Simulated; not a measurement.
# Match the barriers

Saddle point of C2H7AlOS, singlet (C₂H₇AlOS ([CH3][CH2][Al]([OH])[SH]) → AlHSO ([OH][Al][S]) + C₂H₆ (CC); bonds formed: C2–H5; bonds broken: Al1–C2, S4–H5), PBE0-D4/def2-TZVP structure:

Al1  (-0.076, 1.595, 0.343)
C2  (0.244, -0.462, 0.153)
C3  (-0.222, -1.656, -0.688)
S4  (-1.539, 1.788, -1.107)
H5  (-0.693, 0.321, -0.599)
O6  (0.946, 2.188, 1.542)
H7  (1.328, -0.332, 0.023)
H8  (0.060, -0.670, 1.216)
H9  (-0.047, -1.477, -1.750)
H10  (-1.293, -1.829, -0.558)
H11  (0.308, -2.567, -0.403)
H12  (0.984, 3.099, 1.827)
(Å)

Basis: def2-TZVPP, with def2-QZVPP for the basis limit; cores frozen in the correlated methods. B3LYP uses VWN-RPA correlation. Extrapolation: Hartree–Fock as exp(−7.88 √X), correlation as X^−2.97. Four methods, as single points on the PBE0-D4 structures, gave these electronic barriers from the start structure: 43.30, 46.42, 48.10, 61.17 kcal/mol.

**Question.** The methods were, in alphabetical order, B3LYP-D4, BLYP-D4, CCSD(T), HF. Which gave which? (A judgement: the text doesn't fix the answer.)

**Answer.** By the calculation: BLYP-D4 43.30; B3LYP-D4 46.42; CCSD(T) 48.10; HF 61.17 kcal/mol. For comparison, CCSD(T) at an estimated basis limit (MP2 extrapolated from triple and quadruple zeta, plus CCSD(T) − MP2 in triple zeta) gives 47.11 kcal/mol.

T1 diagnostic: at most 0.014.

Labels in which every atom is bracketed show which atoms are joined, not bond orders.

For scale, one of the runs: CCSD(T)/def2-TZVPP, 275 basis functions, launched by `dft run in.yaml --threads 8 --pin off --events-out ev --progress --plain --max-ram 19148MiB`. Hardware: 8 CPU threads of an Intel Xeon Platinum 8259CL, shared host. Wall time 79 s; peak host memory 7.3 GiB.
